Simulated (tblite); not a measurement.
C8H15FO.
Atom-mapped SMILES: `[CH3:1][O:2][CH2:3]/[C:4]([CH3:5])=[C:6](/[CH3:7])[CH2:8][CH2:9][F:10]` (hydrogens: H11, H12, H13 on C1; H14, H15 on C3; H16, H17, H18 on C5; H19, H20, H21 on C7; H22, H23 on C8; H24, H25 on C9)

Computed with GFN2-xTB (tblite), gas phase: L-BFGS steps from a force-field or distance-geometry start until the largest atomic force falls under 0.01 eV/Å.

Step 74: E = -913.0092 eV
```
atom  x, y, z in Å  |  force x, y, z in eV/Å
C1      3.1659    0.9855   -0.4050   -0.004  -0.002  -0.002
O2      2.0092    0.5272    0.2410   -0.002   0.029  -0.014
C3      1.2299   -0.3420   -0.5622   -0.016  -0.001   0.005
C4      0.0704   -0.8352    0.2615   -0.014  -0.016   0.030
C5      0.4726   -1.7474    1.3835   -0.002  -0.035   0.052
C6     -1.2012   -0.4776    0.0727   -0.028  -0.012  -0.091
C7     -2.2948   -1.0328    0.9454    0.023   0.026  -0.019
C8     -1.6303    0.4801   -1.0110   -0.011  -0.014  -0.022
C9     -1.3390    1.9181   -0.5842   -0.021  -0.045   0.020
F10    -1.7196    2.8004   -1.5699    0.010  -0.017  -0.003
H11     2.9222    1.5878   -1.2904   -0.012  -0.013   0.004
H12     3.8046    0.1494   -0.7181    0.010  -0.002  -0.003
H13     3.7047    1.6012    0.3134   -0.029  -0.008  -0.006
H14     1.8420   -1.2058   -0.8718    0.042  -0.005  -0.014
H15     0.9088    0.1788   -1.4735    0.017   0.018  -0.002
H16     1.5009   -2.0694    1.2581    0.044  -0.009   0.020
H17     0.4006   -1.2180    2.3330   -0.009  -0.024   0.016
H18    -0.1650   -2.6276    1.4369   -0.023   0.010  -0.021
H19    -2.0483   -0.9239    2.0002   -0.005   0.028  -0.023
H20    -2.4249   -2.0981    0.7482   -0.009   0.022   0.009
H21    -3.2435   -0.5362    0.7545    0.062   0.002   0.014
H22    -2.6990    0.3778   -1.2110    0.026   0.011   0.030
H23    -1.1023    0.2775   -1.9454   -0.030   0.019   0.002
H24    -0.2696    2.0686   -0.4100   -0.031   0.024   0.017
H25    -1.9050    2.1857    0.3135    0.012   0.012   0.001
```

Step 75: E = -913.0106 eV
```
atom  x, y, z in Å  |  force x, y, z in eV/Å
C1      3.1595    0.9913   -0.4107    0.009   0.001  -0.008
O2      2.0045    0.5281    0.2344    0.005   0.024  -0.011
C3      1.2303   -0.3496   -0.5643   -0.012  -0.002   0.005
C4      0.0702   -0.8393    0.2589   -0.032  -0.020   0.045
C5      0.4675   -1.7539    1.3807   -0.019  -0.045   0.080
C6     -1.2004   -0.4767    0.0716   -0.048  -0.013  -0.074
C7     -2.2923   -1.0309    0.9463   -0.004  -0.002  -0.010
C8     -1.6297    0.4858   -1.0070   -0.002  -0.018  -0.034
C9     -1.3289    1.9210   -0.5797   -0.023  -0.044   0.018
F10    -1.7068    2.8042   -1.5656    0.015  -0.004  -0.003
H11     2.9146    1.5819   -1.3041   -0.013  -0.011   0.015
H12     3.8120    0.1612   -0.7127   -0.013  -0.007   0.006
H13     3.6866    1.6196    0.3058   -0.027  -0.003  -0.016
H14     1.8432   -1.2163   -0.8632    0.060   0.004  -0.031
H15     0.9098    0.1641   -1.4796    0.020   0.013  -0.015
H16     1.5042   -2.0574    1.2748    0.024   0.013   0.026
H17     0.3611   -1.2351    2.3340    0.012  -0.042  -0.011
H18    -0.1544   -2.6476    1.4142   -0.015   0.030  -0.031
H19    -2.0563   -0.8966    2.0009   -0.007   0.039  -0.024
H20    -2.3990   -2.1036    0.7737   -0.023   0.040   0.004
H21    -3.2496   -0.5561    0.7376    0.099  -0.016   0.020
H22    -2.6996    0.3910   -1.2057    0.031   0.003   0.045
H23    -1.1064    0.2822   -1.9430   -0.014   0.017  -0.018
H24    -0.2585    2.0653   -0.4063   -0.030   0.027   0.012
H25    -1.8925    2.1915    0.3182    0.007   0.017   0.011
```

Step 76: E = -913.0112 eV
```
atom  x, y, z in Å  |  force x, y, z in eV/Å
C1      3.1582    0.9934   -0.4131    0.015   0.005  -0.010
O2      2.0051    0.5259    0.2319    0.021   0.014   0.009
C3      1.2328   -0.3545   -0.5645   -0.002  -0.006   0.005
C4      0.0730   -0.8435    0.2577   -0.048  -0.016   0.038
C5      0.4669   -1.7607    1.3795   -0.054  -0.021   0.025
C6     -1.1965   -0.4778    0.0676   -0.058  -0.001  -0.024
C7     -2.2882   -1.0240    0.9454    0.026   0.015  -0.014
C8     -1.6300    0.4871   -1.0058    0.019  -0.025  -0.044
C9     -1.3303    1.9209   -0.5773   -0.024  -0.022   0.011
F10    -1.7074    2.8000   -1.5668    0.019   0.021  -0.002
H11     2.9118    1.5763   -1.3107   -0.019   0.003   0.015
H12     3.8225    0.1707   -0.7099   -0.036  -0.030   0.018
H13     3.6754    1.6284    0.3037   -0.008   0.022  -0.016
H14     1.8448   -1.2224   -0.8588    0.080   0.002  -0.055
H15     0.9123    0.1594   -1.4788    0.012   0.002  -0.046
H16     1.5041   -2.0602    1.2847    0.074   0.029   0.012
H17     0.3436   -1.2491    2.3319    0.023   0.005   0.059
H18    -0.1481   -2.6572    1.4046   -0.068  -0.028  -0.047
H19    -2.0561   -0.8836    1.9970    0.037   0.071   0.079
H20    -2.3923   -2.0945    0.7852   -0.046  -0.101  -0.034
H21    -3.2437   -0.5532    0.7349    0.016   0.025  -0.014
H22    -2.7001    0.3946   -1.2033    0.024  -0.015   0.055
H23    -1.1110    0.2879   -1.9439    0.016   0.008  -0.049
H24    -0.2614    2.0677   -0.4000   -0.012   0.023   0.003
H25    -1.8962    2.1926    0.3181   -0.007   0.020   0.025
```

Problem. Estimate the geometry and energy of step 77. (The exact step hangs on the optimiser's Hessian estimate; all steps are aligned on step 76, rigid shifts and turns removed.)

Solution. E = -913.0121 eV, largest force 0.136 eV/Å
```
atom  x, y, z in Å  |  force x, y, z in eV/Å
C1      3.1483    1.0026   -0.4233    0.030   0.006  -0.012
O2      1.9977    0.5312    0.2227    0.000  -0.013  -0.007
C3      1.2324   -0.3637   -0.5657    0.015  -0.021  -0.001
C4      0.0704   -0.8473    0.2577   -0.026  -0.013   0.032
C5      0.4569   -1.7710    1.3782   -0.012  -0.038   0.079
C6     -1.1981   -0.4763    0.0670   -0.026  -0.026   0.025
C7     -2.2853   -1.0248    0.9473   -0.061  -0.082   0.036
C8     -1.6280    0.4957   -0.9997    0.021  -0.011  -0.031
C9     -1.3133    1.9259   -0.5711   -0.007   0.004  -0.004
F10    -1.6860    2.8059   -1.5621    0.022   0.026   0.011
H11     2.8994    1.5678   -1.3322   -0.010  -0.004   0.033
H12     3.8282    0.1852   -0.7026   -0.065  -0.012   0.028
H13     3.6503    1.6561    0.2886   -0.004   0.017  -0.038
H14     1.8486   -1.2352   -0.8449    0.067   0.042  -0.049
H15     0.9152    0.1372   -1.4897    0.013  -0.017  -0.014
H16     1.5097   -2.0399    1.3093   -0.098   0.067   0.043
H17     0.2851   -1.2778    2.3383    0.058  -0.082  -0.081
H18    -0.1364   -2.6870    1.3661    0.017   0.066  -0.029
H19    -2.0699   -0.8434    2.0008   -0.007   0.053  -0.053
H20    -2.3511   -2.1085    0.8217   -0.056   0.074  -0.001
H21    -3.2553   -0.5900    0.7077    0.128  -0.037   0.028
H22    -2.6993    0.4165   -1.1929    0.005  -0.029   0.054
H23    -1.1151    0.2949   -1.9400    0.028   0.002  -0.073
H24    -0.2424    2.0646   -0.3976   -0.016   0.015   0.001
H25    -1.8729    2.2054    0.3258   -0.015   0.013   0.023
```

The energy changes by -0.0008 eV. The first-order estimate −F·Δx gives -0.0033 eV and the mean of the old and new forces, exact on a quadratic surface, -0.0003 eV. The step makes an angle of 86° with the force vector and moves no atom by more than 0.065 Å.

Hardware: Arm Neoverse V1, one thread, shared host.
